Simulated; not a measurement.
```yaml
crystal:
  periodic: [false, false, false]
  atoms:
    - {symbol: C, position_ang: [5.950791, 0.344401, 1.812818]}
    - {symbol: Si, position_ang: [4.567745, 0.900638, 1.359885]}
    - {symbol: C, position_ang: [4.250113, 3.267820, 0.979260]}
    - {symbol: C, position_ang: [3.102265, 0.800160, 2.789854]}
    - {symbol: Si, position_ang: [3.790920, -0.393002, -0.623771]}
    - {symbol: C, position_ang: [5.089355, 0.394625, -2.240723]}
    - {symbol: C, position_ang: [4.188825, -2.033308, -0.444721]}
    - {symbol: Si, position_ang: [1.786674, 0.050222, -1.547154]}
    - {symbol: C, position_ang: [0.979118, 1.794367, -1.015519]}
    - {symbol: C, position_ang: [1.332271, 0.191958, -3.391681]}
    - {symbol: Si, position_ang: [0.154302, -1.819129, -0.506487]}
    - {symbol: C, position_ang: [0.518734, -3.267293, -1.440474]}
    - {symbol: C, position_ang: [0.927860, -1.814945, 1.570705]}
    - {symbol: Si, position_ang: [-2.115299, -1.071627, -1.000699]}
    - {symbol: C, position_ang: [-2.267625, -0.288337, -2.559793]}
    - {symbol: C, position_ang: [-2.950752, -2.803486, -0.684281]}
    - {symbol: Si, position_ang: [-2.894401, 0.001504, 0.917792]}
    - {symbol: C, position_ang: [-3.189478, -0.970963, 2.430603]}
    - {symbol: C, position_ang: [-1.609538, 1.441717, 1.581836]}
    - {symbol: Si, position_ang: [-5.079843, 0.790389, 0.406116]}
    - {symbol: C, position_ang: [-5.900213, 1.689852, 2.308586]}
    - {symbol: C, position_ang: [-4.915079, 2.446445, -1.069570]}
    - {symbol: C, position_ang: [-6.064082, -0.307244, -0.481832]}
    - {symbol: H, position_ang: [6.325228, 0.571675, 3.042577]}
    - {symbol: H, position_ang: [6.023025, -0.981597, 2.090483]}
    - {symbol: H, position_ang: [6.811966, 0.538378, 0.943219]}
    - {symbol: H, position_ang: [5.097925, 3.225225, 0.314566]}
    - {symbol: H, position_ang: [4.461666, 3.539931, 1.924722]}
    - {symbol: H, position_ang: [3.479264, 3.035504, 0.893903]}
    - {symbol: H, position_ang: [3.221408, 0.860055, 3.500353]}
    - {symbol: H, position_ang: [2.131818, 0.996975, 2.640883]}
    - {symbol: H, position_ang: [3.057608, -0.669268, 3.173782]}
    - {symbol: H, position_ang: [5.867892, 0.367750, -2.051483]}
    - {symbol: H, position_ang: [4.840404, 1.566157, -1.788755]}
    - {symbol: H, position_ang: [4.970796, -0.213995, -2.787799]}
    - {symbol: H, position_ang: [4.218427, -2.428911, -1.366236]}
    - {symbol: H, position_ang: [3.588534, -2.491050, 0.200437]}
    - {symbol: H, position_ang: [5.312102, -2.176531, -0.408703]}
    - {symbol: H, position_ang: [0.149369, 1.897766, -1.240303]}
    - {symbol: H, position_ang: [1.689598, 2.589318, -1.285557]}
    - {symbol: H, position_ang: [1.028872, 2.213860, 0.169949]}
    - {symbol: H, position_ang: [0.575461, -0.074685, -3.789091]}
    - {symbol: H, position_ang: [2.023912, -1.022111, -3.396249]}
    - {symbol: H, position_ang: [2.524201, 0.787347, -3.843140]}
    - {symbol: H, position_ang: [2.012391, -3.500498, -1.275661]}
    - {symbol: H, position_ang: [-0.002428, -4.228536, -1.170464]}
    - {symbol: H, position_ang: [0.453809, -3.472194, -2.487764]}
    - {symbol: H, position_ang: [-0.155588, -2.888763, 1.596561]}
    - {symbol: H, position_ang: [1.864430, -1.846129, 1.883839]}
    - {symbol: H, position_ang: [0.612793, -1.067165, 2.104932]}
    - {symbol: H, position_ang: [-1.739557, -0.897037, -3.647268]}
    - {symbol: H, position_ang: [-3.339153, -0.260510, -2.491272]}
    - {symbol: H, position_ang: [-1.937719, 0.570738, -2.225736]}
    - {symbol: H, position_ang: [-2.364119, -3.161211, -1.595741]}
    - {symbol: H, position_ang: [-4.218854, -2.456944, -0.912148]}
    - {symbol: H, position_ang: [-3.067797, -3.265771, -0.060441]}
    - {symbol: H, position_ang: [-3.673103, -1.811825, 2.152264]}
    - {symbol: H, position_ang: [-3.457072, -0.400017, 3.262618]}
    - {symbol: H, position_ang: [-2.228074, -1.082162, 2.924195]}
    - {symbol: H, position_ang: [-2.579477, 2.232812, 2.176252]}
    - {symbol: H, position_ang: [-0.593994, 1.065527, 1.860074]}
    - {symbol: H, position_ang: [-1.398446, 2.334551, 0.579094]}
    - {symbol: H, position_ang: [-6.092537, 0.963650, 2.753762]}
    - {symbol: H, position_ang: [-5.366733, 2.628203, 2.250940]}
    - {symbol: H, position_ang: [-7.011436, 1.939252, 1.489716]}
    - {symbol: H, position_ang: [-4.347378, 2.151567, -2.269109]}
    - {symbol: H, position_ang: [-5.806283, 2.987552, -1.287393]}
    - {symbol: H, position_ang: [-3.978809, 3.233193, -0.289204]}
    - {symbol: H, position_ang: [-5.567086, -0.825437, -1.134898]}
    - {symbol: H, position_ang: [-6.131200, -1.112427, 0.049492]}
    - {symbol: H, position_ang: [-7.222307, 0.391711, -0.761352]}
basis:
  gaussian: {orbitals: STO-3G}
hamiltonian: {xc: {name: r2SCAN50}, dispersion: d4}
scf: {omitted_lower_state_checks: [starts]}
output: {forces: true}
```

```sh
$ dft run in.yaml --threads 2 --pin off --events-out ev --progress --plain --max-ram 32768MiB --backend cuda --devices 0, --max-vram 18GiB
```

It prints (some lines left out):

```
Functional definition: r2SCAN50
2527 factors; integrals over basis functions are off by at most 4.3e-5 eV
mean field evaluation 1: about -71596.5292 eV, gradient 3.6e1 eV
mean field evaluation 2: about -71598.1000 eV, gradient 3.3e1 eV
mean field evaluation 4: about -71602.0543 eV, gradient 2.2e0 eV
mean field evaluation 8: about -71602.0175 eV, gradient 1.7e-1 eV
mean field evaluation 16: about -71602.0176 eV, gradient 8.6e-5 eV
mean field -71602.01763142 eV, -2631.3256143639 hartree, gradient 8.6e-5 eV, S^2 0.000000; 0 other end points of the search recorded, 0 dependent functions left out
reference -71602.01764172 eV, -2631.3256147426 hartree; 121, 121 occupied and 70, 70 virtual orbitals, 2527 factors
Total energy: -71603.27553913 eV, -2631.3718416197 hartree
Atom 0 force    16.501379    -9.453602     7.912078 eV/Å
Atom 1 force   -17.253328     7.536129    -3.863844 eV/Å
Atom 2 force    26.428236    -1.255534     2.259638 eV/Å
Atom 3 force    -2.180953   -14.533394   -43.845527 eV/Å
Atom 4 force     3.266198     9.077725    -2.083030 eV/Å
Atom 5 force   -24.038041    19.416839    17.435230 eV/Å
Atom 6 force     6.819891    -0.696115    -1.017562 eV/Å
Atom 7 force    -7.022130     0.299195     2.853735 eV/Å
Atom 8 force    20.334464    -0.941435    10.877586 eV/Å
Atom 9 force    24.729528    -1.181202     7.040470 eV/Å
Atom 10 force     2.544329     8.093805     1.439037 eV/Å
Atom 11 force     7.033397    -6.566477     0.500138 eV/Å
Atom 12 force   -10.629809    -8.350527    -9.221008 eV/Å
Atom 13 force     3.422494    -4.981628     9.154744 eV/Å
Atom 14 force    -0.741876    -7.739698    -6.243893 eV/Å
Atom 15 force    -0.452246    22.587918   -30.396704 eV/Å
Atom 16 force     0.727998     4.036180    -1.619153 eV/Å
Atom 17 force     4.876870     2.574810     0.618176 eV/Å
Atom 18 force    -6.136830     5.616597    -5.500655 eV/Å
Atom 19 force     3.991738     8.095465     2.125143 eV/Å
Atom 20 force    -1.091069    12.573461   -21.197850 eV/Å
Atom 21 force     8.057927    -1.855911     2.238241 eV/Å
Atom 22 force    -8.571305     7.525760    -0.423002 eV/Å
Atom 23 force    -1.022845     0.235175    -5.604264 eV/Å
Atom 24 force    -0.712961     5.551213    -2.147545 eV/Å
Atom 25 force    -2.617904    -0.684863     3.847622 eV/Å
Atom 26 force    -1.081052     1.265415    -0.720307 eV/Å
Atom 27 force     1.076261     1.820908     3.422656 eV/Å
Atom 28 force   -25.510388    -6.049745    -4.807650 eV/Å
Atom 29 force     9.485903     6.831503    45.998064 eV/Å
Atom 30 force    -4.125910     1.160239    -1.891219 eV/Å
Atom 31 force    -0.092103     5.991945    -2.712799 eV/Å
Atom 32 force    27.133545    -1.316487     7.631536 eV/Å
Atom 33 force    -0.065661    -4.514083    -4.562237 eV/Å
Atom 34 force    -5.710405   -14.679819   -17.697728 eV/Å
Atom 35 force    -2.055307    -2.359584    -4.095183 eV/Å
Atom 36 force    -2.062615    -3.189612     3.237921 eV/Å
Atom 37 force    -1.765407     0.435217     2.354059 eV/Å
Atom 38 force   -16.816343     2.360243    -5.583612 eV/Å
Atom 39 force    -1.096488    -0.396295    -1.717214 eV/Å
Atom 40 force    -0.602776    -3.018310    -3.855414 eV/Å
Atom 41 force   -12.242518    -2.723249    -6.897526 eV/Å
Atom 42 force    -3.087985     4.287858    -1.082057 eV/Å
Atom 43 force    -6.765494    -1.835724     0.674938 eV/Å
Atom 44 force    -7.058230     0.626550    -0.519532 eV/Å
Atom 45 force     1.012600     1.119110     1.138535 eV/Å
Atom 46 force    -0.127793     1.976343    -1.379942 eV/Å
Atom 47 force     5.791712     4.143093     1.660989 eV/Å
Atom 48 force     5.672712    -2.609651     0.694181 eV/Å
Atom 49 force    -3.789741     5.357252     3.087138 eV/Å
Atom 50 force    -2.644233     3.390356     5.236466 eV/Å
Atom 51 force    -0.803942     0.681765    -2.092237 eV/Å
Atom 52 force     2.501648     6.253283    -0.149188 eV/Å
Atom 53 force    -2.687183    -1.461550     1.808128 eV/Å
Atom 54 force     5.553476    -2.258368    -0.083340 eV/Å
Atom 55 force    -2.588194   -18.298502    25.630665 eV/Å
Atom 56 force    -1.993167    -3.490501     0.483669 eV/Å
Atom 57 force    -3.358515     1.245892     0.675182 eV/Å
Atom 58 force     0.783910    -2.109523    -1.301852 eV/Å
Atom 59 force     5.616013    -3.645089    -0.935332 eV/Å
Atom 60 force    -1.430238     0.897502     1.195770 eV/Å
Atom 61 force    -0.667800    -4.468028     4.257627 eV/Å
Atom 62 force    -2.880065   -12.857908    10.440167 eV/Å
Atom 63 force     0.142870    -0.537356     2.034207 eV/Å
Atom 64 force     4.611017    -0.831342     4.633602 eV/Å
Atom 65 force    -2.410622     1.169777     5.779358 eV/Å
Atom 66 force    -1.031230     0.818008     0.139438 eV/Å
Atom 67 force    -4.469118    -3.037028    -4.320552 eV/Å
Atom 68 force     3.149102    -1.358876    -7.117737 eV/Å
Atom 69 force    -3.176134    -5.400167     5.437131 eV/Å
Atom 70 force     5.402734    -4.365348     0.733430 eV/Å
Dipole moment:     0.148911    -0.764658    -0.002982 e Å
Checks for a lower state left out: starts
```

Hardware: 2 threads of AMD EPYC 7R13 on a shared host and a share (18 GiB) of an NVIDIA H100 80GB HBM3. Wall time 14 s, peak host memory 1.4 GiB.
